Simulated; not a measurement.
Q: These are the eigenvalues of the occupied orbitals of an atom or ion with whole-number occupations (eV). All-electron calculation, scalar-relativistic Kohn-Sham, PBE, spin-polarised, spherical densities, finite nucleus; Fermi nuclear charge, rms radius of each element as measured or else 0.836 A^(1/3) + 0.57 fm. Program: a radial shooting solver on a logarithmic mesh with Libxc functionals.

orbital  eigenvalue
1s down   -144084.2
1s up     -144084.2
2s up     -29051.56
2s down   -29051.51
2p up     -23650.35
2p down   -23650.29
3s up     -8602.297
3s down   -8600.865
3p up     -7128.039
3p down   -7126.462
3d up     -6015.445
3d down   -6014.210
4s up     -3303.072
4s down   -3300.946
4p up     -2812.328
4p down   -2810.388
4d up     -2382.125
4d down   -2380.208
4f up     -1957.627
4f down   -1955.387

Which element is it, and in what charge state? The configuration may be excited. Open shells, if any, are filled with parallel spins first.

A: Z = 100, fermium, charge +41: Fm41+ in [Kr] 4d10 4f13. The list shows which subshells hold electrons but not how many an open one holds; the 1s level, -5295 hartree, gives Z - s = 102.9 by -(Z - s)^2/2, which with screening and relativity narrows Z to a few neighbours, and the depths of the outer levels then fix element, charge and occupations together.

Timing: the run behind this needed 0.21 s of wall time on one thread (processor not recorded).
